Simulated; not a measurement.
Reactions of C2H7InO, SMILES `OC[CH2][InH2]`.

Computed with an electronic-structure code on PBE0-D4/def2-TZVP structures; ΔE is electronic, products minus reactants. CCSD(T)/CBS is the MP2 limit (def2-TZVPP, def2-QZVPP) plus CCSD(T) − MP2 in def2-TZVPP, frozen cores. This one scheme is used for every species. Functionals use def2-TZVPP. def2 core potentials past Kr. For In, Se outer-core shells are correlated without core-valence functions, which leaves a few kJ/mol of doubt a bond. Scalar relativity is left out up to krypton. One conformer a species, not always the lowest. Close contacts that the SMILES don't draw, and that count in the energies: In···O 2.48 Å in `OC[CH2][InH2]`; In···N 2.39 Å in `N[SiH2][NH][InH2]`.

| reaction | CCSD(T)/CBS(def2) (kJ/mol) |
| --- | --- |
| `OC[CH2][InH2]` + `S[SiH2]S` → `OCS[SiH2]S` + `[CH3][InH2]` | ? |
| `OC[CH2][InH2]` + `CCC` → `C[CH](C)[InH2]` + `CCO` | 40 |
| `OC[CH2][InH2]` + `CC` → `C[CH2][InH2]` + `CCO` | 35 |
| `OC[CH2][InH2]` + `CCCCCC` → `CCCCCCCCO` + `[InH3]` | 47 |
| `OC[CH2][InH2]` + `O[SiH3]` → `OCCO[SiH3]` + `[InH3]` | 86 |
| `OC[CH2][InH2]` + `O[SiH3]` → `OCO[SiH3]` + `[CH3][InH2]` | 47 |
| `OC[CH2][InH2]` + H–F → `F[CH2][InH2]` + CH₃OH | 114 |
| `OC[CH2][InH2]` + H₂Se → `[SeH][InH2]` + `CCO` | -122 |
| `OC[CH2][InH2]` + `N=C=O` → `O=C=[N][InH2]` + `CCO` | ? |
| `OC[CH2][InH2]` + `N[SiH2]N` → `N[SiH2][NH][InH2]` + `CCO` | ? |

Q: Fill in the missing values. (Estimate.)

A: Computed: `OC[CH2][InH2]` + `S[SiH2]S` → `OCS[SiH2]S` + `[CH3][InH2]`: +23.4 kJ/mol; `OC[CH2][InH2]` + `N=C=O` → `O=C=[N][InH2]` + `CCO`: -81.2 kJ/mol; `OC[CH2][InH2]` + `N[SiH2]N` → `N[SiH2][NH][InH2]` + `CCO`: -60.5 kJ/mol.

Largest T1 diagnostic: 0.018, for `N=C=O`.

Wall times of runs on species here (2 to 27 atoms): PBE0-D4/def2-TZVPP single point (24 runs), 0.15 to 12 s each on 2 to 5 threads, plus one NVIDIA H100 GPU for 2 of the runs; PBE0-D4/def2-TZVP vibrational analysis (20 runs), 1.2 s to 10 min each on 2 to 4 threads. They ran on various AMD EPYC, Arm Neoverse and Intel Xeon processors (where recorded). Some hosts and some GPUs were shared, and the program was a development build.
